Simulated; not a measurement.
Cost and result for the atomization energy of CH8ClNOSi2, SMILES `CO[Si](N)([SiH3])Cl` (14 atoms, 13 bonds).

Cartesian coordinates in Å:
```
C 0.292 -2.025 -1.181
O 0.616 -0.707 -0.784
Si -0.080 0.089 0.456
N -1.780 0.103 0.316
Si 1.002 2.155 0.521
Cl 0.245 -0.907 2.243
H 0.703 -2.189 -2.178
H -0.791 -2.177 -1.211
H 0.732 -2.752 -0.492
H -2.367 -0.054 1.118
H -2.248 0.618 -0.412
H 0.672 2.936 -0.704
H 0.529 2.919 1.706
H 2.476 1.989 0.604
```

Total charge 0; spin multiplicity 1. The geometry is a stationary point of PBE0-D4/def2-TZVP. It is one conformer, not always the lowest. Program: an electronic-structure code. All runs use 2 threads of an AMD EPYC 7R13 on a shared host and a share of an NVIDIA H100 80 GB. Times are those of one run each, without the atoms' runs, and a repeat can differ threefold. Electronic energies, without spin–orbit coupling; frozen cores. CCSD(T)/CBS adds CCSD(T) − MP2 in def2-TZVPP to the MP2 limit, and its time is that of the two runs behind it. T1 = 0.012. B3LYP takes the VWN-RPA correlation (the form of Gaussian; ORCA's B3LYP/G).

CCSD(T)/CBS is a level of theory with its own doubt, some kJ/mol a heavy atom from the limit and from the frozen cores, so smaller differences don't rank the functionals.

| level | functions | wall time |
| --- | --- | --- |
| ωB97X-V/def2-TZVPP | 331 | 16 s |
| PBE0-D4/def2-TZVPP | 331 | 16 s |
| PBE-D4/def2-TZVPP (with forces) | 331 | 17 s |
| CCSD(T)/def2-TZVPP | 331 | 17 s |
| r2SCAN-D4/def2-TZVPP (with forces) | 331 | 18 s |
| MP2/def2-QZVPP | 621 | 22 s |
| B3LYP-D4/def2-TZVPP (with forces) | 331 | 22 s |
| ωB97M-V/def2-TZVPP (with forces) | 331 | 24 s |
| B2PLYP/def2-TZVPP | 331 | 30 s |
| CCSD(T)/CBS(def2) | – | 39 s |

Problem. What atomization energy does each give, and how far from CCSD(T)/CBS? (An estimate is asked.)

Solution. Computed: 
| level | atomization (kcal/mol) | difference from CCSD(T)/CBS | per bond |
| --- | --- | --- | --- |
| ωB97X-V/def2-TZVPP | 1181.4 | 5.3 | 0.4 |
| PBE0-D4/def2-TZVPP | 1168.1 | -8.0 | -0.6 |
| PBE-D4/def2-TZVPP (with forces) | 1184.7 | 8.6 | 0.7 |
| CCSD(T)/def2-TZVPP | 1140.6 | -35.5 | -2.7 |
| r2SCAN-D4/def2-TZVPP (with forces) | 1173.6 | -2.5 | -0.2 |
| MP2/def2-QZVPP | 1175.8 | -0.3 | 0.0 |
| B3LYP-D4/def2-TZVPP (with forces) | 1172.8 | -3.3 | -0.3 |
| ωB97M-V/def2-TZVPP (with forces) | 1178.1 | 2.0 | 0.2 |
| B2PLYP/def2-TZVPP | 1157.6 | -18.5 | -1.4 |
| CCSD(T)/CBS(def2) | 1176.1 | 0.0 | 0.0 |

From PBE to PBE0 (25 % exact exchange), in def2-TZVPP and without D4, the atomization energy moves by −15.4 kcal/mol: exact exchange takes away binding that semilocal exchange gives to molecules. In def2-TZVPP, CCSD(T) changes the Hartree–Fock value by +289.8 kcal/mol (the triples alone add +16.1 kcal/mol) and MP2 changes it by +303.8 kcal/mol; breaking electron pairs costs correlation energy, which Hartree–Fock lacks. The D4 term adds +14.3 kcal/mol with B3LYP and +7.6 kcal/mol with PBE0; it sums over pairs of atoms, weighted by their polarisabilities, and B3LYP, whose exchange is more repulsive, gets the larger term.
